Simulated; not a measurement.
Program: an electronic-structure code.

The input (input.yaml):

```yaml
crystal:
  periodic: [false, false, false]
  atoms:
    - { symbol: "N", position_ang: [-0.00272, 1.326001, 1.928833] }
    - { symbol: Si, position_ang: [0.341755, -0.348746, 1.687702] }
    - { symbol: C, position_ang: [1.058537, -0.621627, -0.036501] }
    - { symbol: Si, position_ang: [0.21622, 0.219227, -1.504463] }
    - { symbol: As, position_ang: [-2.124938, -0.27261, -1.567645] }
    - { symbol: H, position_ang: [-0.732643, 1.614558, 2.550839] }
    - { symbol: H, position_ang: [0.703359, 2.032168, 1.852468] }
    - { symbol: H, position_ang: [-0.940836, -1.0739, 1.847684] }
    - { symbol: H, position_ang: [1.30263, -0.924525, 2.668274] }
    - { symbol: H, position_ang: [2.103858, -0.2902, -0.034224] }
    - { symbol: H, position_ang: [1.091702, -1.701332, -0.221482] }
    - { symbol: H, position_ang: [0.866337, -0.216222, -2.765788] }
    - { symbol: H, position_ang: [0.346596, 1.693279, -1.417356] }
    - { symbol: H, position_ang: [-1.941308, -1.715935, -1.978495] }
    - { symbol: H, position_ang: [-2.310251, 0.229065, -2.980543] }
basis:
  gaussian: { orbitals: def2-SVP }
hamiltonian:
  xc: hf
neb:
  order_check: false
  images: 5
  f_tol: 0.03
  max_iterations: 6
  initial_path: idpp
  final_atoms:
    - { symbol: "N", position_ang: [-0.10623964, 1.24401242, 2.04115374] }
    - { symbol: Si, position_ang: [0.35465856, -0.37794969, 1.69064315] }
    - { symbol: C, position_ang: [1.10236273, -0.65220514, -0.03004286] }
    - { symbol: Si, position_ang: [0.29636967, 0.21057193, -1.50218593] }
    - { symbol: As, position_ang: [-2.0755094, -0.11468481, -1.49964329] }
    - { symbol: H, position_ang: [0.54567742, 1.97384012, 2.24773618] }
    - { symbol: H, position_ang: [-1.00767966, 1.60363122, 1.79737671] }
    - { symbol: H, position_ang: [-0.8639031, -1.21491192, 1.79946564] }
    - { symbol: H, position_ang: [1.35976166, -0.81777647, 2.68908648] }
    - { symbol: H, position_ang: [2.15109881, -0.33308822, -0.01181452] }
    - { symbol: H, position_ang: [1.11735886, -1.73139658, -0.22197109] }
    - { symbol: H, position_ang: [0.887961, -0.27218417, -2.77396892] }
    - { symbol: H, position_ang: [0.50996358, 1.67701984, -1.43127794] }
    - { symbol: H, position_ang: [-2.01837438, -1.58531209, -1.83968971] }
    - { symbol: H, position_ang: [-2.27520811, 0.33963456, -2.92556465] }
  relax_end_points: true
```

Run as:

```bash
$ dft run input.yaml --threads 2 --pin off --max-ram 3072MiB --backend cpu --events-out ev --progress --plain --runs-dir out
```

Question: What does the program answer?

Answer: The program refused the input.

```
Error: invalid value for `basis.gaussian`: such a run doesn't read neb.relax_end_points; remove what it names
```

Run time: the run behind this (15 atoms in its input) lasted 0.02 s of wall time on 2 threads of Arm Neoverse V1. The host was shared, and the program was a development build.
